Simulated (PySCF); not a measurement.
**A ladder of Hamiltonians for Rn⁷⁶⁺ (radon, charge +76)**

Occupied: 1s1/2, 2s1/2, 2p1/2, 2p3/2. Hartree-Fock calculated with PySCF 2.14 in an uncontracted even-tempered set (18 s from 22 bohr⁻², ratio 2.3; 16 p from 26 bohr⁻², ratio 2.3), Gaussian nucleus throughout. NR is non-relativistic, sf-X2C the spin-free one-electron X2C Hamiltonian, X2C adds the bare one-electron spin-orbit term, X2C-SNSO screens it by Boettger's factors, DC is four-component Dirac-Coulomb, and the Gaunt term is added at first order (total energies over the DC spinors, levels after relaxing the spinors in that mean field). QED terms are absent. Levels marked empty are virtual spinors of this ion.

```
Hamiltonian  E (hartree)  E − E(DC) (hartree)  CPU seconds
         NR  -14052.3274            1485.9851         0.52
     sf-X2C  -15487.4599              50.8527         0.39
        X2C  -15530.8768               7.4357         0.39
   X2C-SNSO  -15528.6508               9.6617         0.39
         DC  -15538.3125               0.0000           27
   DC+Gaunt  -15514.7988              23.5138           48
```

```json
{"level (eV)": "1s1/2", "NR": "-95110.1", "sf-X2C": "-106540.8", "X2C": "-106500.5", "X2C-SNSO": "-106502.5", "DC": "-106650.7", "DC+Gaunt": "-106260.7"}
{"level (eV)": "2s1/2", "NR": "-21897.6", "sf-X2C": "-25260.8", "X2C": "-25250.7", "X2C-SNSO": "-25251.2", "DC": "-25274.7", "DC+Gaunt": "-25229.8"}
{"level (eV)": "2p1/2", "NR": "-21448.6", "sf-X2C": "-22567.2", "X2C": "-24706.1", "X2C-SNSO": "-24643.0", "DC": "-24663.9", "DC+Gaunt": "-24585.3"}
{"level (eV)": "2p3/2", "NR": "-21448.6", "sf-X2C": "-22567.2", "X2C": "-21782.3", "X2C-SNSO": "-21799.3", "DC": "-21814.2", "DC+Gaunt": "-21765.2"}
{"level (eV)": "3s1/2 (empty)", "NR": "-9227.9", "sf-X2C": "-10301.7", "X2C": "-10299.9", "X2C-SNSO": "-10300.0", "DC": "-10305.7", "DC+Gaunt": "-10293.5"}
{"level (eV)": "3p1/2 (empty)", "NR": "-9073.3", "sf-X2C": "-9531.9", "X2C": "-10111.8", "X2C-SNSO": "-10095.0", "DC": "-10100.6", "DC+Gaunt": "-10080.1"}
{"level (eV)": "3p3/2 (empty)", "NR": "-9073.3", "sf-X2C": "-9531.9", "X2C": "-9314.2", "X2C-SNSO": "-9318.9", "DC": "-9322.1", "DC+Gaunt": "-9309.3"}
```

| interval (eV) | sf-X2C | X2C | X2C-SNSO | DC | DC+Gaunt |
| --- | --- | --- | --- | --- | --- |
| 2p3/2 − 2p1/2 | -4.207e-10 | 2924 | 2844 | 2850 | 2820 |
| 3p3/2 − 3p1/2 | -1.621e-09 | 797.6 | 776.1 | 778.5 | 770.8 |

Weight of the small component: 1s1/2 0.109, 2s1/2 0.0261, 2p1/2 0.0260, 2p3/2 0.0228, 3s1/2 0.0104, 3p1/2 0.0103, 3p3/2 0.00942.

Koopmans' value for the highest occupied level at DC+Gaunt: 21765.2 eV, against an ionisation energy of 21770 ± 110 eV (theoretical estimate listed by NIST; NIST Atomic Spectra Database, ionization energies); the former lacks relaxation, correlation, QED and recoil.

The whole ladder took 84 s of wall time on 1 thread of Intel(R) Xeon(R) Platinum 8259CL CPU @ 2.50GHz (shared host), launched as `OMP_NUM_THREADS=1 python relrun2.py TASK.json OUT` (a driver that calls PySCF for each Hamiltonian).
